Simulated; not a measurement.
Two structures, one formula

The two ends of one reaction step of CH11NOSi, closed shell (PBE0-D4/def2-TZVP).

A:

Si1  (-1.206, 1.081, -1.433)
C2  (1.205, -2.028, 0.267)
H3  (-2.167, 2.171, -1.127)
H4  (-1.793, -0.239, -1.094)
H5  (-0.924, 1.104, -2.896)
H6  (-0.217, 0.903, 1.496)
N7  (0.178, 1.315, -0.413)
H8  (0.819, -1.434, 1.097)
O9  (-0.242, 0.553, 2.402)
H10  (1.414, -3.041, 0.610)
H11  (0.466, -2.071, -0.535)
H12  (2.131, -1.589, -0.109)
H13  (0.900, 0.607, -0.453)
H14  (0.607, 2.230, -0.419)
H15  (-1.172, 0.439, 2.607)
(Å)

B:

```xyz
15
angstrom
Si -0.8469 -0.5762 -1.3990
C 0.2911 -2.0301 -1.1398
H -0.1245 0.7195 -1.2559
H -1.9963 -0.5786 -0.4548
H -1.4139 -0.5914 -2.7795
H 0.0771 3.0955 1.6957
N 0.6301 2.3608 1.2723
H 0.2923 0.5483 1.6932
O 0.1653 -0.4198 1.7687
H 0.6951 -1.9861 -0.1271
H -0.2483 -2.9714 -1.2684
H 1.1148 -2.0113 -1.8571
H 1.6054 2.5849 1.4274
H 0.4651 2.3893 0.2728
H -0.7065 -0.5333 2.1513
```

Basis: def2-TZVPP; cores frozen in the correlated methods. B3LYP uses VWN-RPA correlation.

Which structure is lower at CCSD(T), and by how much? (An estimate is asked for; the value comes from the calculation.)

The calculation gives: A, by 35.2 kJ/mol (electronic energy, against the other). By their contacts, A is a complex of SiNH₅ ([NH2][SiH3]) + CH₄ + H₂O and B is a complex of CH₆Si ([CH3][SiH3]) + H₂O + NH₃.

All methods give the same order:

| method | E(B) − E(A) (kJ/mol) |
| --- | --- |
| SPW92 | 22.7 |
| PBE-D4 | 27.4 |
| BLYP-D4 | 35.0 |
| r2SCAN-D4 | 33.4 |
| B97M-V | 31.4 |
| PBE0-D4 | 29.8 |
| B3LYP-D4 | 36.3 |
| r2SCAN0-D4 | 34.0 |
| BHLYP-D4 | 39.1 |
| CAM-B3LYP-D4 | 37.2 |
| wB97X-V | 33.8 |
| wB97M-V | 32.6 |
| B2PLYP | 37.2 |
| PBE-QIDH | 33.4 |
| RPA on PBE | 36.2 |
| HF | 46.6 |
| MP2 | 37.0 |
| CCSD | 36.6 |
| CCSD(T) | 35.2 |

The T1 diagnostic stays at or below 0.010.

Labels in which every atom is bracketed show which atoms are joined, not bond orders.

For scale, one of the runs: CCSD(T)/def2-TZVPP, 289 basis functions, launched by `dft run in.yaml --threads 8 --pin off --events-out ev --progress --plain --max-ram 19148MiB`. Time: 99 s of wall clock on 8 CPU threads of an Arm Neoverse V2; the host was shared. Peak host memory: 9.1 GiB.
